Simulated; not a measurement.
The numbers below are computed, except where a source is named.
No V, 98 electrons, occupied as [Rn] 5f12.

Level of theory: scalar-relativistic Kohn-Sham, SCAN, spin-polarised, spherical densities, finite nucleus; open shells are filled with parallel spins first (spin-orbit coupling, left out, can overturn this in heavy ions); meta-GGA in the generalised Kohn-Sham scheme; Fermi nuclear charge, rms radius 5.9 fm (estimated from 0.836 A^(1/3) + 0.57 fm) (a radial shooting solver on a logarithmic mesh with Libxc functionals).

Energy parts (eV):
total: -994402.60
kinetic: 1228996.54
electron-nucleus: -2567773.17
Hartree: 359915.62
exchange-correlation: -15541.58

Orbitals (lengths in bohr, moments of r in powers of bohr):
orbital,occ.,eigenvalue (eV),<r^2>,<r^4>,<1/r>,<r>
1s up,1,-150139.6,0.0001927,1.106e-07,149.8,0.01161
1s down,1,-150139.6,0.0001927,1.106e-07,149.8,0.01161
2s up,1,-29333.59,0.002835,0.00001430,35.42,0.04867
2s down,1,-29333.57,0.002835,0.00001430,35.42,0.04867
2p up,3,-23355.57,0.002706,0.00001474,27.63,0.04691
2p down,3,-23355.54,0.002706,0.00001474,27.63,0.04691
3s up,1,-7694.753,0.01822,0.0005028,12.90,0.1260
3s down,1,-7694.474,0.01822,0.0005028,12.90,0.1260
3p up,3,-6068.513,0.02050,0.0006587,10.75,0.1328
3p down,3,-6068.180,0.02050,0.0006587,10.76,0.1328
3d up,5,-4874.729,0.01729,0.0005192,9.828,0.1217
3d down,5,-4874.418,0.01729,0.0005192,9.828,0.1217
4s up,1,-2116.835,0.08232,0.009653,5.648,0.2701
4s down,1,-2116.602,0.08233,0.009654,5.647,0.2701
4p up,3,-1586.788,0.09917,0.01425,4.820,0.2956
4p down,3,-1586.591,0.09916,0.01425,4.820,0.2956
4d up,5,-1129.646,0.1073,0.01750,4.340,0.3055
4d down,5,-1129.402,0.1072,0.01749,4.340,0.3055
4f up,7,-674.7980,0.1006,0.01742,3.995,0.2946
4f down,7,-674.3983,0.1006,0.01739,3.995,0.2946
5s up,1,-528.9999,0.3334,0.1545,2.616,0.5464
5s down,1,-527.6559,0.3328,0.1539,2.620,0.5458
5p up,3,-358.6607,0.4308,0.2623,2.218,0.6198
5p down,3,-356.9493,0.4303,0.2620,2.221,0.6194
5d up,5,-199.8925,0.5734,0.4899,1.876,0.7111
5d down,5,-198.1089,0.5742,0.4922,1.876,0.7114
5f up,7,-54.8235,1.121,2.358,1.356,0.9699
5f down,5,-53.3846,1.138,2.454,1.348,0.9765
6s up,1,-110.4535,1.565,3.488,1.123,1.185
6s down,1,-109.7304,1.570,3.510,1.120,1.186
6p up,3,-70.1334,2.404,8.365,0.8761,1.467
6p down,3,-69.5492,2.415,8.462,0.8745,1.470

The highest occupied level is 5f down at -53.385 eV. Spin moment in Bohr magnetons: 2. For comparison, the ionisation energy in NIST's Atomic Spectra Database is 60 eV (theoretical). In exact Kohn-Sham theory the highest level is minus the ionisation energy, but local and semilocal functionals leave it too shallow, through self-interaction and a potential that decays too fast; potentials with the right tail come closer. Summed over all electrons, <r^2> = 43.71 bohr^2, which gives a Langevin (diamagnetic) susceptibility term of -34.6 x 10^-6 cm^3/mol. The spin density at the nucleus is -31.37 e/bohr^3 (1s 0.05, 2s -3.40, 3s -14.25, 4s 15.41, 5s -67.44, 6s 38.25).

Empty levels of this run are not shown, since the potential may be unsettled where no density lies.

Cost: the run behind this took 0.42 s (wall time) on one thread (processor not recorded).
